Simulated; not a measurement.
Results of a calculation; reference values are marked as such.
Q: Species: neutral meitnerium. Configuration: [Rn] 5f14 6d7 7s2 (a chosen configuration; the ground configuration is not known). Level of theory: scalar-relativistic Kohn-Sham, PBE, spin-unpolarised, spherical densities, point nucleus (a radial shooting solver on a logarithmic mesh with Libxc functionals). Some entries of the table are withheld. Estimate them.

orbital,occ.,eigenvalue (hartree),r(max) (bohr)
1s,2,-6601.646,0.005604
2s,2,-1326.155,0.03596
2p,6,-1008.698,0.03306
3s,2,-352.3149,0.1038
3p,6,-267.4425,0.1119
3d,10,-214.2678,(1)
4s,2,-98.86457,0.2302
4p,6,-71.44426,0.2564
4d,10,-51.19301,(2)
4f,14,-31.95691,0.2189
5s,2,-24.76828,0.4610
5p,6,-15.75332,0.5266
5d,10,-8.49160,0.5808
6s,2,-4.15683,(3)
6p,6,-1.85698,1.134
5f,14,-1.83331,0.6542
7s,2,-0.30107,(4)
6d,7,-0.21492,1.536

A: 
(1) 3d r(max) (bohr): 0.09255
(2) 4d r(max) (bohr): 0.2591
(3) 6s r(max) (bohr): 0.9279
(4) 7s r(max) (bohr): 2.261

The run behind this needed 0.29 s on one thread (processor not recorded).
